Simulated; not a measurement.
Geometry (Å), basis def2-TZVP:
```xyz
2

Be     0.00000     0.00000    -1.39842
Cl     0.00000     0.00000     0.32904
```

Output of a run of the program:

```
WARN dft: RAYON_NUM_THREADS=1 ignored (pool sized by the plan → 1); use --threads N
Functional definition: PBE
integrals: 0.01 GiB planned
397 factors; their error is unknown
mean field: 0.09 GiB planned
mean field evaluation 1: about -12903.0576 eV, gradient 5.2e1 eV
mean field evaluation 2: about -12830.3785 eV, gradient 1.6e2 eV
mean field evaluation 4: about -12909.1432 eV, gradient 1.4e1 eV
mean field evaluation 8: about -12909.7165 eV, gradient 7.5e-2 eV
mean field -12909.71648790 eV, -474.4233304103 hartree, gradient 3.9e-5 eV, S^2 0.000000; 0 other end points of the search recorded, 0 dependent functions left out
the calculation of the forces begins
reference -12909.71652237 eV, -474.4233316770 hartree; 10, 10 occupied and 46, 46 virtual orbitals, 397 factors
relax step   1: F+E_penalty+E_count = -12909.71648790 eV  Δ(F+E_penalty+E_count) = +0.000e0 eV  max|allowed force component| = 1.834e-1 eV/Å  Δτ_max = 0.0000 Å  (24 SCF iters, accepted)
these checks for a lower state are left out or cut short: starts, cluster_reference, orbital_swaps, neighbouring_geometries, increment
integrals: 0.01 GiB planned
397 factors; their error is unknown
mean field: 0.09 GiB planned
mean field evaluation 16: about -12909.7169 eV, gradient 1.2e-1 eV
mean field -12909.71694638 eV, -474.4233472589 hartree, gradient 8.0e-6 eV, S^2 0.000000; 0 other end points of the search recorded, 0 dependent functions left out
the calculation of the forces begins
reference -12909.71698085 eV, -474.4233485256 hartree; 10, 10 occupied and 46, 46 virtual orbitals, 397 factors
relax step   2: F+E_penalty+E_count = -12909.71694638 eV  Δ(F+E_penalty+E_count) = -4.585e-4 eV  max|allowed force component| = 9.861e-2 eV/Å  Δτ_max = 0.0016 Å  (22 SCF iters, accepted)
these checks for a lower state are left out or cut short: starts, cluster_reference, orbital_swaps, neighbouring_geometries, increment
integrals: 0.01 GiB planned
397 factors; their error is unknown
mean field: 0.09 GiB planned
mean field -12909.71713549 eV, -474.4233542087 hartree, gradient 8.1e-6 eV, S^2 0.000000; 0 other end points of the search recorded, 0 dependent functions left out
the calculation of the forces begins
reference -12909.71716996 eV, -474.4233554754 hartree; 10, 10 occupied and 46, 46 virtual orbitals, 397 factors
relax step   3: F+E_penalty+E_count = -12909.71713549 eV  Δ(F+E_penalty+E_count) = -1.891e-4 eV  max|allowed force component| = 1.022e-3 eV/Å  Δτ_max = 0.0019 Å  (25 SCF iters, accepted)
integrals: 0.01 GiB planned
397 factors; their error is unknown
mean field: 0.09 GiB planned
mean field evaluation 32: about -12908.9936 eV, gradient 1.6e1 eV
mean field -12909.71713549 eV, -474.4233542087 hartree, gradient 3.0e-5 eV, S^2 0.000000; 1 other end points of the search recorded, 0 dependent functions left out
the calculation of the forces begins
reference -12909.71716996 eV, -474.4233554754 hartree; 10, 10 occupied and 46, 46 virtual orbitals, 397 factors
Total energy: -12909.71716996 eV, -474.4233554754 hartree
Atom 0 at    -0.000000    -0.000000    -1.401955 Å, force    -0.000000    -0.000000    -0.001022 eV/Å
Atom 1 at     0.000000     0.000000     0.332572 Å, force     0.000000    -0.000000     0.001022 eV/Å
Dipole moment:     0.000000     0.000000    -1.633683 e Å
```

Task: Write an input that produces this run.

Result: One answer among several that fit: 
Input:
```yaml
crystal:
  periodic: [false, false, false]
  atoms:
    - {symbol: Be, position_ang: [-0.00000000, -0.00000000, -1.39842396]}
    - {symbol: Cl, position_ang: [0.00000000, 0.00000000, 0.32904093]}
basis:
  gaussian:
    orbitals: def2-TZVP
hamiltonian:
  xc: {name: PBE}
total_charge: 1
relax: {f_tol: 0.003, max_steps: 100}
```
